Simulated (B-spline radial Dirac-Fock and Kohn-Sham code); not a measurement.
## X-ray scattering factor of Mn²⁺

System: manganese as Mn²⁺ in the configuration [Ar] 3d5, inside a Watson sphere of charge -2 and radius 1.8 Å (a model of the Madelung potential; inside it an electron's potential energy is raised by 16.0 eV).

These are calculated numbers from a B-spline atomic structure program; the model is configuration-average Dirac-Fock orbitals. f₀ is the Fourier transform of the spherical electron density, S the Waller-Hartree incoherent function, and s = sin θ/λ.

```tsv
s (Å⁻¹)	f₀	S
0	23.000	0.000
0.05	22.705	0.335
0.06	22.578	0.477
0.07	22.430	0.641
0.09	22.074	1.025
0.12	21.410	1.714
0.15	20.620	2.491
0.19	19.429	3.586
0.24	17.831	4.950
0.3	15.912	6.489
0.38	13.575	8.326
0.47	11.422	10.104
0.6	9.227	12.184
0.75	7.713	13.959
0.95	6.575	15.597
1.19	5.623	17.000
1.5	4.487	18.387
1.89	3.246	19.643
2.39	2.192	20.638
3.01	1.557	21.329
3.79	1.227	21.850
4.77	1.001	22.285
6.01	0.767	22.625
```

f₀ starts at the number of electrons, 23, and has fallen to half at s ≈ 0.47 Å⁻¹. The sum of ⟨r²⟩ over the electrons is 16.25 bohr².
